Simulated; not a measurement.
## Isomers

Structures of C₂H₃SSi (charge -1), closed shell, relaxed at PBE0-D4/def2-TZVPD (vibrations not checked; lower isomers may exist, and structures with a doubtful reference or unclear bonds are left out). Basis: def2-TZVPPD; cores frozen in the correlated methods. B3LYP uses VWN-RPA correlation.

Task: Rank them by CCSD(T) energy, lowest first, and give each one's height above the lowest. Links in brackets join atoms within 1.22 times the sum of their covalent radii (1.1 for two metals). (To be estimated.)
A.
C₂H₃SSi ([SiH3][C][C][S]), total charge -1
```
7
angstrom
C -0.4576 -1.7511 -0.3338
C -0.1477 -0.5719 -0.1110
Si 0.2942 1.1016 0.2029
S -0.8652 -3.3023 -0.6268
H 0.0745 2.0267 -0.9616
H -0.4655 1.7396 1.3325
H 1.7389 1.3003 0.5680
```
B.
C₂H₃SSi ([CH2][C]1[SiH][S]1), total charge -1
```
7
angstrom
C -0.8489 0.9050 -0.1202
Si 1.7884 -0.7420 -0.0265
C 0.0284 -0.0966 -0.1824
S -0.1535 -1.7697 -0.6748
H -1.8974 0.7853 -0.3902
H -0.5331 1.8917 0.2113
H 1.6914 -1.0781 1.4790
```
C.
C₂H₃SSi ([CH2][Si][C][SH]), total charge -1
```
7
angstrom
C -0.9975 1.4635 -0.1081
Si -0.6461 -0.1343 0.4933
C 0.3656 -1.3257 -0.2555
S 0.3687 -2.8705 -0.7927
H -0.7099 1.8399 -1.0856
H -1.5731 2.1424 0.5131
H 1.6458 -3.3455 -0.5534
```

Result: Computed: A (0.000 eV), B (0.361 eV), C (3.214 eV). Heights count from the lowest.

Task: Do PBE-D4, r2SCAN-D4, PBE0-D4, B3LYP-D4, wB97M-V, HF, MP2 give the same order? (Judge from chemistry; the calculation decides.)

Result: The calculation gives: All do.

T1 diagnostic: at most 0.034. The restricted Hartree–Fock reference is unstable towards an unrestricted one at one or more of these structures.

For scale, one of the runs: CCSD(T)/def2-TZVPPD, 224 basis functions, launched by `dft run in.yaml --threads 2 --pin off --events-out ev --progress --plain --max-ram 4352MiB`. The run took 100 s on 2 CPU threads of an Arm Neoverse V1 (shared host), with 3.4 GiB of host memory at its peak.
